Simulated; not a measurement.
Start from `[SiH3]C([SiH3])SS` and change one atom or group to get `[SiH3][CH]([SiH3])[GaH2]`.

PBE0-D4/def2-TZVP geometries, multiplicity 1. Each molecule was computed in one conformer, which needn't be the lowest.

Scalar relativity is left out up to krypton.

```tsv
property	`[SiH3]C([SiH3])SS`
ideal-gas entropy at 298 K and 1 bar (rigid rotor, harmonic PBE0-D4/def2-TZVP) / J/(mol·K)	403
size of the dipole moment (ωB97M-V/def2-TZVPP) / D	1.12
HOMO–LUMO gap (ωB97M-V/def2-TZVPP) / eV	10.23
LUMO energy (ωB97M-V/def2-TZVPP) / eV	1.06
LUMO energy (PBE0/def2-TZVPP) / eV	-0.95
LUMO energy (B3LYP/def2-TZVPP) / eV	-1.15
```

Give the same properties after the change, and the shifts. (Estimate.)

The program gave:
```csv
property,`[SiH3][CH]([SiH3])[GaH2]`,shift
"ideal-gas entropy at 298 K and 1 bar (rigid rotor, harmonic PBE0-D4/def2-TZVP) / J/(mol·K)",398,-5
size of the dipole moment (ωB97M-V/def2-TZVPP) / D,0.79,-0.33
HOMO–LUMO gap (ωB97M-V/def2-TZVPP) / eV,10.06,-0.17
LUMO energy (ωB97M-V/def2-TZVPP) / eV,-0.06,-1.12
LUMO energy (PBE0/def2-TZVPP) / eV,-1.74,-0.79
LUMO energy (B3LYP/def2-TZVPP) / eV,-2.00,-0.85
```

With PBE0 the HOMO falls by 0.98 eV and the LUMO falls by 0.79 eV, so the gap widens by about 0.19 eV. PBE moves the HOMO by -1.01 eV and ωB97M-V by -0.95 eV. Dipoles are sizes alone; their direction can turn. Modes under 60 cm⁻¹, often nearly free rotors, make the harmonic entropy too high.

Positive LUMOs are unbound, so they and the gaps depend on the basis.

B3LYP here is the variant with VWN-RPA as its local correlation; programs differ in this.

Wall-clock times of runs on species here (13 atoms): PBE0-D4/def2-TZVPP single point (2 runs), 5.5 to 6 s each; B97M-V/def2-TZVPP single point (2 runs), 14 to 15 s each; wB97M-V/def2-TZVPP single point (2 runs), 19 to 20 s each; PBE0-D4/def2-TZVP relaxation (2 runs), 71 s to 2.4 min each; PBE0-D4/def2-TZVP vibrational analysis (2 runs), 3.9 to 4.7 min each. They ran on 4 threads of Arm Neoverse V1 or Arm Neoverse V2. The hosts were shared, and the program was a development build.
